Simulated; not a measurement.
Species: H$_{2}$AlBF, SMILES `F[B-][AlH2]` (charge -1, multiplicity 1).

Give a relaxed geometry from the program with B3LYP-D3(BJ)/def2-TZVPD.

Several could match; the one computed here: the end point of this relaxation (other conformers can exist; outside a Z-matrix the atoms follow the SMILES, hydrogens last).
Bonded distances (Å): F1–B2 1.322, B2–Al3 2.057, Al3–H4 1.629, Al3–H5 1.629. Bond angles (°): F1–B2–Al3 151.0, B2–Al3–H4 110.3, B2–Al3–H5 110.3, H4–Al3–H5 111.8.
